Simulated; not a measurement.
A set of 12 reactions (hydrolysis), with CCSD(T)/CBS values in kJ/mol:

```csv
reaction,ΔE
`C[SiH2][SiH2][AlH2]` + H₂O → `C[SiH2]O` + `[AlH2][SiH3]`,-78.3
`O[Si@H](F)N[Si@H](O)Cl` + H₂O → `O[SiH](O)F` + `N[SiH](O)Cl`,-30.4
`[CH3][Ga]([NH2])[Cl]` + H₂O → `[CH3][Ga]([NH2])[OH]` + HCl,71.1
`C[N](C)[Ge]([Cl])([N](C)C)[N](C)C` + H₂O → `C[N](C)[Ge]([OH])([N](C)C)[N](C)C` + HCl,48.2
`[Cl][Mg][Br]` + H₂O → `[OH][Mg][Br]` + HCl,78.9
`[CH3][AlH][AlH][F]` + H₂O → `[CH3][AlH][OH]` + `[F][AlH2]`,-141.1
`CO[SiH](F)[O][GeH3]` + H₂O → `CO[SiH](O)F` + `[OH][GeH3]`,24.4
`CC([SiH3])BCl` + H₂O → `CC(O)[SiH3]` + `BCl`,123.2
`C[O][GeH]([F])[AlH2]` + H₂O → `C[O][GeH]([OH])[F]` + `[AlH3]`,-19.3
`FB(F)C(F)(F)F` + H₂O → `OC(F)(F)F` + `FBF`,-7.0
`[CH3][GeH]([Cl])[I]` + H₂O → `[CH3][GeH]([OH])[Cl]` + HI,54.4
`CCB(C)[SiH3]` + H₂O → `CB(O)[SiH3]` + `CC`,-139.3
```

Gas-phase electronic energies from the program, PBE0-D4/def2-TZVP geometries. CCSD(T)/CBS adds triple-zeta CCSD(T) − MP2 to the extrapolated MP2 energy (def2 sets, frozen cores). This one scheme is used for every species. DFT in def2-TZVPP. def2 core potentials past Kr. For Br, Ga, Ge, I, Mg outer-core shells are correlated without core-valence functions, which leaves a few kJ/mol of doubt a bond. Scalar relativity is left out up to krypton. Each species was taken in one conformer, which may not be the lowest.

Problem. Give the mean, mean absolute and largest difference (level minus CCSD(T)/CBS, kJ/mol) for: PBE-D4, PBE0-D4, ωB97X-V, ωB97M-V, PBE, r2SCAN, PBE0, MP2/def2-TZVPP, SCS-MP2/def2-TZVPP, CCSD(T)/def2-TZVPP, HF/def2-QZVPP, HF/CBS(def2), MP2/CBS(def2), CCSD/CBS(def2). (An estimate is asked.)

Solution. Computed: 
| level | mean | mean absolute | largest |
| --- | --- | --- | --- |
| PBE-D4 | 3.2 | 6.0 | 19.2 |
| PBE0-D4 | 3.2 | 5.7 | 14.0 |
| ωB97X-V | -5.7 | 5.7 | -12.2 |
| ωB97M-V | -5.2 | 5.4 | -13.4 |
| PBE | -0.5 | 7.6 | 15.6 |
| r2SCAN | -4.8 | 5.1 | -11.0 |
| PBE0 | -0.3 | 6.6 | 13.2 |
| MP2/def2-TZVPP | -3.7 | 4.8 | -13.7 |
| SCS-MP2/def2-TZVPP | -7.7 | 7.7 | -14.9 |
| CCSD(T)/def2-TZVPP | -4.5 | 4.5 | -11.6 |
| HF/def2-QZVPP | -14.4 | 17.7 | -35.1 |
| HF/CBS(def2) | -14.4 | 17.7 | -35.2 |
| MP2/CBS(def2) | 0.9 | 4.4 | -12.1 |
| CCSD/CBS(def2) | -1.4 | 1.6 | -4.7 |

The largest T1 diagnostic in the set is 0.013, for `CB(O)[SiH3]` (customary mark 0.02).

CCSD(T)/CBS is a level of theory with its own doubt, and the functionals carry their triple-zeta basis error, so these figures describe this set and don't rank the functionals.

Wall times of runs on species here (2 to 30 atoms): PBE-D4/def2-TZVPP single point (35 runs), 0.25 to 8 s each on 2 to 11 threads, plus one NVIDIA H100 GPU for 4 of the runs; CCSD(T)/def2-QZVPP single point (12 runs), 0.95 s to 4.8 min each on 2 to 4 threads, plus one NVIDIA H100 GPU for 3 of the runs; MP2/def2-QZVPP single point (23 runs), 6.5 to 46 s each on 2 to 11 threads, plus one NVIDIA H100 GPU for 5 of the runs; PBE0-D4/def2-TZVP vibrational analysis (28 runs), 0.8 s to 3.1 min each on 2 to 4 threads, plus one NVIDIA H100 GPU for one of the runs. They ran on various AMD EPYC, Arm Neoverse and Intel Xeon processors (where recorded). Some hosts and some GPUs were shared, so the times are rough. The program was a development build.
